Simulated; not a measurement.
Values are calculated unless marked as measured or tabulated.
Species: Xe29+. Configuration: [Ne] 3s1 3p6 3d7 4s1 (not the ground configuration). Code: a radial shooting solver on a logarithmic mesh with Libxc functionals. Model: scalar-relativistic Kohn-Sham, PBEsol, spin-polarised, spherical densities, point nucleus; open shells are filled with parallel spins first (spin-orbit coupling, left out, can overturn this in heavy ions).

Normalised radial functions P(r) = r R(r), r in bohr:

r	4s up
0.001179	0.1011
0.001499	0.1237
0.001905	0.1506
0.002422	0.1821
0.003079	0.2183
0.003946	0.2600
0.005016	0.3034
0.006377	0.3468
0.008106	0.3858
0.01031	0.4131
0.0131	0.4185
0.01665	0.3888
0.02117	0.3097
0.02691	0.1692
0.03421	-0.0346
0.04384	-0.2910
0.05574	-0.5302
0.07085	-0.6710
0.09007	-0.6079
0.1145	-0.2730
0.1456	0.2801
0.1851	0.8168
0.2352	0.9756
0.2991	0.4987
0.3802	-0.4727
0.4833	-1.3566
0.6193	-1.5588
0.7873	-1.0638
1.001	-0.4434
1.272	-0.1051
1.617	-0.0126

4s up: eigenvalue -1038.7 eV, 3 radial nodes at r = 0.0330, 0.130, 0.341 bohr, <r> = 0.586 bohr, 90 % of the charge inside 0.827 bohr.

Timing: the run behind this needed 0.23 s of wall time on one thread (processor not recorded).
